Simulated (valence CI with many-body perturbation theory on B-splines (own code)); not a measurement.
Level structure of Rn LXXI

Level of theory: configuration interaction combined with many-body perturbation theory (CI+MBPT): six valence electrons over a frozen Dirac-Fock core [Ne], a basis of 9 s, 9 p, 8 d, 6 f, 3 g, 1 h functions for each j, with the one-electron correlation potential Σ1 (screened to all orders), the two-electron term Σ2, the three-electron term Σ3, Breit, model QED; selected single and double excitations, second order for the rest, scaled by the run's own slope (own B-spline code, finite nucleus).

No measured spectrum was set against this ion. As an estimate, large intervals hold to a few tenths of a per cent, small ones and those within an open d or f shell to about a per cent. Among the levels kept, up to 1100 cm⁻¹ of a level comes from second order outside the variational space, and about a tenth of that is noise between levels of different J, which matters for small intervals.

Levels 1 to 43 of 43, with energies above the lowest level, (3s^2 3p1/2^2 3p3/2^2) J=2. "Leading %" is the weight of the configuration and term that name the level; weights of strongly mixed levels are sums over their largest components and can fall short, and the name can then belong to a minority configuration. In the jj column 3d3/2^4 stands for four electrons in 3d with j = 3/2. Lifetimes count E1, E2, E3, M1 and M2 decay at the calculated energies, and are blank where another channel may lead or the interval is too uncertain; long ones can be off by a factor of two.

| No. | Configuration | Term | J | E (× 10³ cm⁻¹) | Leading % | Lifetime | g | Leading jj |
| --- | --- | --- | --- | --- | --- | --- | --- | --- |
| 1 | 3s2 3p4 | 3P | 2 | 0.00 | 68 |  | 1.321 | 3s^2 3p1/2^2 3p3/2^2 (100 %) |
| 2 | 3s2 3p4 | 1S | 0 | 194.57 | 65 | 51.9 ms |  | 3s^2 3p1/2^2 3p3/2^2 (99 %) |
| 3 | 3s2 3p3 3d | 3D° | 2 | 2302.9 | 32 | 71.2 ps | 1.039 | 3s^2 3p1/2^2 3p3/2 3d3/2 (100 %) |
| 4 | 3s2 3p3 3d | 3D° | 1 | 2390.8 | 35 | 31.6 ps | 1.079 | 3s^2 3p1/2^2 3p3/2 3d3/2 (99 %) |
| 5 | 3s2 3p3 3d | 3F° | 3 | 2391.8 | 27 | 233 ps | 1.067 | 3s^2 3p1/2^2 3p3/2 3d3/2 (99 %) |
| 6 | 3s2 3p3 3d | 3P° | 0 | 2392.3 | 64 | 322 ms |  | 3s^2 3p1/2^2 3p3/2 3d3/2 (100 %) |
| 7 | 3s2 3p3 3d | 3F° | 4 | 3639.8 | 51 | 45.6 ns | 1.239 | 3s^2 3p1/2^2 3p3/2 3d5/2 (100 %) |
| 8 | 3s2 3p3 3d | 3D° | 2 | 3720.1 | 34 | 2.73 ps | 1.215 | 3s^2 3p1/2^2 3p3/2 3d5/2 (99 %) |
| 9 | 3s2 3p3 3d | 3D° | 3 | 3893.7 | 46 | 903 fs | 1.206 | 3s^2 3p1/2^2 3p3/2 3d5/2 (98 %) |
| 10 | 3s2 3p3 3d | 3D° | 1 | 4009.0 | 33 | 1.41 ps | 1.059 | 3s^2 3p1/2^2 3p3/2 3d5/2 (99 %) |
| 11 | 3s2 3p2 3d2 | 3F | 2 | 4706.1 | 41 | 23.0 ps | 0.759 | 3s^2 3p1/2^2 3d3/2^2 (100 %) |
| 12 | 3s2 3p2 3d2 | 3P | 0 | 4953.6 | 59 | 16.4 ps |  | 3s^2 3p1/2^2 3d3/2^2 (99 %) |
| 13 | 3s2 3p4 | 3P | 1 | 5861.3 | 99 | 217 ps | 1.485 | 3s^2 3p1/2 3p3/2^3 (99 %) |
| 14 | 3s2 3p4 | 1D | 2 | 5950.4 | 67 | 220 ps | 1.141 | 3s^2 3p1/2 3p3/2^3 (99 %) |
| 15 | 3s2 3p2 3d2 | 3F | 3 | 6094.6 | 33 | 1.69 ps | 1.066 | 3s^2 3p1/2^2 3d3/2 3d5/2 (99 %) |
| 16 | 3s2 3p2 3d2 | 3P | 2 | 6201.8 | 23 | 1.52 ps | 1.159 | 3s^2 3p1/2^2 3d3/2 3d5/2 (99 %) |
| 17 | 3s2 3p2 3d2 | 1G | 4 | 6244.9 | 26 | 1.43 ps | 1.045 | 3s^2 3p1/2^2 3d3/2 3d5/2 (99 %) |
| 18 | 3s2 3p2 3d2 | 3P | 1 | 6255.6 | 38 | 1.43 ps | 1.495 | 3s^2 3p1/2^2 3d3/2 3d5/2 (99 %) |
| 19 | 3s2 3p2 3d2 | 3F | 4 | 7567.1 | 32 | 869 fs | 1.174 | 3s^2 3p1/2^2 3d5/2^2 (98 %) |
| 20 | 3s2 3p2 3d2 | 3P | 2 | 7662.0 | 22 | 759 fs | 1.195 | 3s^2 3p1/2^2 3d5/2^2 (99 %) |
| 21 | 3s 3p5 | 3P° | 2 | 7753.9 | 85 | 339 fs | 1.457 | 3s 3p1/2^2 3p3/2^3 (85 %) |
| 22 | 3s2 3p2 3d2 | 3P | 0 | 7917.1 | 62 | 685 fs |  | 3s^2 3p1/2^2 3d5/2^2 (98 %) |
| 23 | 3s 3p5 | 1P° | 1 | 7928.3 | 31 | 396 fs | 1.182 | 3s 3p1/2^2 3p3/2^3 (49 %) |
| 24 | 3s2 3p3 3d | 3F° | 2 | 8065.1 | 44 | 77.4 ps | 1.025 | 3s^2 3p1/2 3p3/2^2 3d3/2 (98 %) |
| 25 | 3s2 3p3 3d | 5D° | 0 | 8081.2 | 54 | 36.7 ps |  | 3s^2 3p1/2 3p3/2^2 3d3/2 (99 %) |
| 26 | 3s2 3p3 3d | 3D° | 1 | 8107.9 | 36 | 607 fs | 1.012 | 3s^2 3p1/2 3p3/2^2 3d3/2 (80 %) |
| 27 | 3s2 3p3 3d | 3G° | 3 | 8141.5 | 36 | 5.83 ps | 1.055 | 3s^2 3p1/2 3p3/2^2 3d3/2 (99 %) |
| 28 | 3s2 3p3 3d | 3G° | 4 | 8210.6 | 50 | 1.33 ns | 1.034 | 3s^2 3p1/2 3p3/2^2 3d3/2 (100 %) |
| 29 | 3s2 3p3 3d | 3F° | 2 | 8350.8 | 67 | 1.35 ps | 0.793 | 3s^2 3p1/2 3p3/2^2 3d3/2 (98 %) |
| 30 | 3s2 3p3 3d | 3D° | 3 | 8485.3 | 35 | 106 fs | 1.155 | 3s^2 3p1/2 3p3/2^2 3d3/2 (98 %) |
| 31 | 3s2 3p3 3d | 3D° | 2 | 8570.2 | 30 | 69.0 fs | 1.239 | 3s^2 3p1/2 3p3/2^2 3d3/2 (89 %) |
| 32 | 3s2 3p3 3d | 3S° | 1 | 8636.7 | 31 | 66.3 fs | 1.400 | 3s^2 3p1/2 3p3/2^2 3d3/2 (87 %) |
| 33 | 3s2 3p3 3d | 3D° | 1 | 8758.9 | 34 | 49.5 fs | 0.949 | 3s^2 3p1/2 3p3/2^2 3d3/2 (80 %) |
| 34 | 3s2 3p3 3d | 5D° | 4 | 9362.7 | 53 | 299 ps | 1.292 | 3s^2 3p1/2 3p3/2^2 3d5/2 (100 %) |
| 35 | 3s2 3p3 3d | 3D° | 3 | 9363.8 | 53 | 80.6 ps | 1.307 | 3s^2 3p1/2 3p3/2^2 3d5/2 (99 %) |
| 36 | 3s2 3p3 3d | 3F° | 4 | 9483.8 | 72 | 555 ps | 1.169 | 3s^2 3p1/2 3p3/2^2 3d5/2 (99 %) |
| 37 | 3s2 3p3 3d | 3G° | 5 | 9510.8 | 100 | 628 ps | 1.182 | 3s^2 3p1/2 3p3/2^2 3d5/2 (100 %) |
| 38 | 3s2 3p3 3d | 3D° | 1 | 9528.6 | 48 | 3.68 ps | 0.862 | 3s^2 3p1/2 3p3/2^2 3d5/2 (98 %) |
| 39 | 3s2 3p3 3d | 1S° | 0 | 9550.2 | 55 | 4.19 ps |  | 3s^2 3p1/2 3p3/2^2 3d5/2 (99 %) |
| 40 | 3s2 3p3 3d | 3D° | 2 | 9697.3 | 45 | 20.7 ps | 1.273 | 3s^2 3p1/2 3p3/2^2 3d5/2 (99 %) |
| 41 | 3s2 3p3 3d | 1F° | 3 | 9762.0 | 36 | 233 ps | 1.105 | 3s^2 3p1/2 3p3/2^2 3d5/2 (99 %) |
| 42 | 3s2 3p3 3d | 3D° | 2 | 9793.7 | 47 | 894 fs | 1.119 | 3s^2 3p1/2 3p3/2^2 3d5/2 (98 %) |
| 43 | 3s2 3p3 3d | 3S° | 1 | 9818.0 | 40 | 660 fs | 1.332 | 3s^2 3p1/2 3p3/2^2 3d5/2 (97 %) |

The ionisation energy to 3s2 3p3 2P°_3/2 of the next ion comes out as 8568.4 eV (NIST: 8570 ± 60 eV (theoretical)). All 43 levels together are meant to be complete up to 9863.2 × 10³ cm⁻¹.

The run behind this took 7 min of wall time on one thread of Intel Xeon at 2.3 GHz. The host was shared with other jobs.
